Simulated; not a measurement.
Gas-phase electronic energies from the program, PBE0-D4/def2-TZVP geometries. CBS: MP2 limit from def2 TZ/QZ plus the TZ coupled-cluster correction, frozen cores. This one scheme is used for every species. DFT in def2-TZVPP. Elements past krypton have def2 core potentials. For Te outer-core shells are correlated without core-valence functions, which leaves a few kJ/mol of doubt a bond. Each species was taken in one conformer, which may not be the lowest.

Consider the formal exchange of groups at a Te–C bond: `NC#C[TeH]` + `C[SiH]1[O][AlH]1` → `C[SiH]1[O][Al]1[TeH]` + `C#CN`.

| level | ΔE (kJ/mol) |
| --- | --- |
| PBE-D4 | -134.7 |
| r2SCAN-D4 | -140.1 |
| PBE0-D4 | -140.0 |
| ωB97X-V | -133.0 |
| r2SCAN | -140.0 |
| HF/def2-QZVPP | -140.8 |
| HF/CBS(def2) | -140.5 |
| CCSD/CBS(def2) | -143.4 |

**Question.** What does CCSD(T)/CBS give? (Best estimate.)

**Answer.** The program gave: -143.1 kJ/mol. The listed levels differ from it by 8.4, 3.0, 3.1, 10.1, 3.1, 2.3, 2.6, -0.3 kJ/mol.

Largest T1 diagnostic among the species: 0.015.

From PBE to PBE0 (25 % exact exchange), in def2-TZVPP and without D4, ΔE moves by −5.1 kJ/mol.

CCSD(T)/CBS has its own doubt, a few kJ/mol and more with outer-core shells, so smaller differences from it don't rank the levels.

Wall times of runs on species here (6 to 10 atoms): PBE-D4/def2-TZVPP single point (4 runs), 0.6 to 3.5 s each on 2 to 4 threads; CCSD(T)/def2-QZVPP single point, 2.9 min on 2 threads. The processor was Arm Neoverse V1 (where recorded). Some hosts were shared, and the program was a development build.
